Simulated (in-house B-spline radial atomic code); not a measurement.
Atomic self-consistent-field run: Ra+. Computed with a radial B-spline atomic code at the basis-set limit: Dirac-Kohn-Sham LC-wPBE, spherical fractional occupations, Fermi nucleus of rms radius 5.7211 fm.

Command:
```bash
python run_scf.py task.json out
```
Settings (nuclear radius in fm, mass in u):
```
Z                88
configuration    [Rn] 7s1
hamiltonian      dirac
method           lc_wpbe
spin_polarised   False
nucleus          fermi
rms_radius       5.7211
atomic_mass      226.02541
speed_of_light   137.035999084
```

Output (hartree, bohr):
```
 radial grid: 80 intervals, B-splines of order 8, outer radius 60 bohr

 iter        energy (Eh)    residual
    1      -25036.030636    1.27e+00
    2      -25037.837783    1.20e-01
    3      -25038.032640    3.65e-02
    4      -25038.048377    1.57e-02
    5      -25038.051838    2.71e-03
    6      -25038.052173    6.61e-04
    7      -25038.052215    3.07e-04
    8      -25038.052224    4.27e-05
    9      -25038.052225    1.46e-05
   10      -25038.052225    1.68e-06
   11      -25038.052225    5.09e-08

 total energy                    -25038.05222
 kinetic                           29959.2584
 electron-nucleus                 -63987.3102
 Hartree                            9430.9001
 exact exchange                      -18.9388
 exchange-correlation               -421.9617

 first-order corrections (not in the total)
   Gaunt                            35.7756
   retardation                      -3.7860
   frequency dependence             -0.7955
   self-energy                      28.0775
   Uehling                          -6.5562
   Wichmann-Kroll                    0.3309
   recoil                            0.0352

 orbital      occ     eigenvalue          <r>       <r^2>       <1/r>       <r^4>       r_max    small
 1s1/2      2.000     -3818.7257    0.0145677 0.000296447     113.408 2.47749e-07    0.008784  1.15e-01
 2s1/2      2.000      -701.4727    0.0604627  0.00439889     28.4167 3.43675e-05      0.0519  2.68e-02
 2p1/2      2.000      -675.8841    0.0492118  0.00305603     28.3851  1.9881e-05     0.03743  2.70e-02
 2p3/2      4.000      -562.8942     0.058899  0.00422695     21.6464 3.50953e-05     0.04586  2.32e-02
 3s1/2      2.000      -174.3086     0.157222   0.0284381     10.3845  0.00122701      0.1462  9.15e-03
 3p1/2      2.000      -162.5857     0.148024    0.025651     10.2972  0.00104839      0.1357  9.10e-03
 3p3/2      4.000      -136.8659     0.165533   0.0318463     8.52376  0.00158831      0.1525  8.00e-03
 3d3/2      4.000      -117.8297     0.143145   0.0240466     8.42532   0.0010189      0.1177  7.89e-03
 3d5/2      6.000      -112.4961     0.148375   0.0257077      8.0515  0.00115006      0.1223  7.60e-03
 4s1/2      2.000       -43.0935     0.343749    0.133519     4.43804   0.0256119      0.3266  3.25e-03
 4p1/2      2.000       -37.8648     0.342959    0.133974     4.32968   0.0264066       0.323  3.15e-03
 4p3/2      4.000       -31.3198     0.378498    0.162764     3.71966   0.0387944      0.3561  2.73e-03
 4d3/2      4.000       -22.8599      0.37784    0.164659     3.53308   0.0421517       0.345  2.52e-03
 4d5/2      6.000       -21.6438     0.388783    0.174105     3.40224   0.0470283      0.3548  2.42e-03
 5s1/2      2.000        -9.3016     0.733141    0.601082     1.92356     0.51007      0.6905  9.79e-04
 5p1/2      2.000        -7.3557     0.769004    0.664512     1.80959    0.636699      0.7149  8.89e-04
 5p3/2      4.000        -5.9241     0.850093    0.811829     1.58709    0.952926      0.7872  7.50e-04
 4f5/2      6.000       -10.5722     0.385033    0.174885     3.11172   0.0562104      0.3061  2.07e-03
 4f7/2      8.000       -10.2697      0.39066    0.179905     3.06232   0.0593964      0.3104  2.03e-03
 5d3/2      4.000        -3.0712     0.979417      1.0935     1.35117     1.85612      0.8676  5.66e-04
 5d5/2      6.000        -2.8666      1.01018     1.16363     1.30353     2.10785      0.8926  5.36e-04
 6s1/2      2.000        -1.7095      1.69316     3.21046    0.776406     15.0616       1.529  2.11e-04
 6p1/2      2.000        -1.1461      1.90347     4.07949    0.684476     25.0169       1.687  1.68e-04
 6p3/2      4.000        -0.9238      2.14529     5.18805     0.59774      40.831       1.889  1.33e-04
 7s1/2      1.000        -0.2736      4.54859     23.2384    0.276676     803.838        4.02  3.00e-05
```

Cost of the run: 22 s on 1 thread of Intel(R) Xeon(R) Platinum 8375C CPU @ 2.90GHz, on a shared host.

For the Dirac Hamiltonian the kinetic term is c α·p + (β - 1)c².

Caution: exact exchange at fractional occupations of open shells leaves self-interaction of up to several eV.
